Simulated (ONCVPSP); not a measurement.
## Pseudopotentials across the periodic table

Generated with ld1.x 7.5 (TM, RRKJ, ultrasoft, PAW), atompaw 4.2 or ONCVPSP 4.0.1. The cutoff is in Ry: for ld1.x and atompaw files where the sum of valence levels is converged to 10 mRy in a Bessel basis, for ONCV files where the hardest occupied wave has 1 mHa per electron of residual kinetic energy. The error is the largest all-electron minus pseudo excitation energy over each file’s own test configurations (ionisations up to +4, promotions, holes and added fractions of an electron), all of which were solved. The labels leave out finer settings (local radius, basis sizes, second energies), which also bear on the numbers. Spin-polarised tests are not counted. The rows are a selection from randomly drawn settings: files with unsolved tests, undetermined cutoffs or missed reference levels are left out.

A true bound ghost makes a file unfit for plane-wave use even where its test errors are small: the radial tests pick states by their node count and pass the ghost by.

| element | potential | cutoff (Ry) | largest error (meV) | bound ghosts |
| --- | --- | --- | --- | --- |
| Ti | ONCV, PBE, scalar-relativistic, rc 1.70/1.40/1.80 (spd), local smoothed, core correction yes, reference 3s2 3p6 3d2 4s2, qcut 5.6/12.1/8.7, projectors 3/1/3 | 57 | +48 | none |
| V | ONCV, LDA (Perdew-Zunger), scalar-relativistic, rc 1.75/1.65/1.50 (spd), local smoothed, core correction yes, reference 3s2 3p6 3d3 4s2, qcut 4.9/9.3/9.8, projectors 2/2/3 | 76 | +17 | none |
| Te | ONCV, PBE, fully relativistic, rc 1.35/1.15/1.25 (spd), local smoothed, core correction yes, reference 4s2 4p6 4d10 5s2 5p2, qcut 11.5/11.6/15.2, projectors 2/2/1 | 118 | -178 | none |
| La | ONCV, PBE, scalar-relativistic, rc 2.95/1.75/1.35/2.70 (spdf), local smoothed, core correction yes, reference 4d10 5s2 5p6 5d1 6s2, qcut 3.4/5.2/11.4/4.7, projectors 3/1/2/1 | 105 | -498 | s, p |
| Pm | ONCV, LDA (Perdew-Wang 92), fully relativistic, rc 2.30/2.20/2.80 (spd), local smoothed, core correction yes, reference 5s2 5p6 5d1.5 6s1.5, qcut 6.1/5.8/6.8, projectors 2/1/2 | 23 | -82 | none |
| Lu | ONCV, PBE, fully relativistic, rc 3.10/2.60/2.90 (spd), local smoothed, core correction no, reference 5d1 6s1, qcut 2.3/3.4/5, projectors 3/3/2 | 17 | +222 | s, p3/2, p1/2 |
| Hg | ONCV, Wu-Cohen, fully relativistic, rc 1.65/1.75/1.25 (spd), local smoothed, core correction yes, reference 5s2 5p6 5d10 6s0.5, qcut 9.1/9.6/9.1, projectors 2/2/3 | 51 | -3.4 | d5/2 |
| Po | ONCV, PBE, scalar-relativistic, rc 1.35/1.60/1.20 (spd), local smoothed, core correction yes, reference 5s2 5p6 5d10 6s2 6p4, qcut 7.2/8.2/7.3, projectors 2/3/3 | 60 | -27 | none |

(1) Fill in the row for Ga: ONCV, LDA (Perdew-Wang 92), scalar-relativistic, rc 1.10/1.35/1.10 (spd), local smoothed, core correction no, reference 3s2 3p6 3d10 4s2 4p0.5, qcut 12.6/11.7/15.8, projectors 2/2/2.

Results:

(1) cutoff 186 Ry, largest error -1.2 meV, bound ghosts: none.

Run times: 9 timed runs behind this took 3.5 to 16 s of wall time each (median 5.2 s), on one thread (processor not recorded).
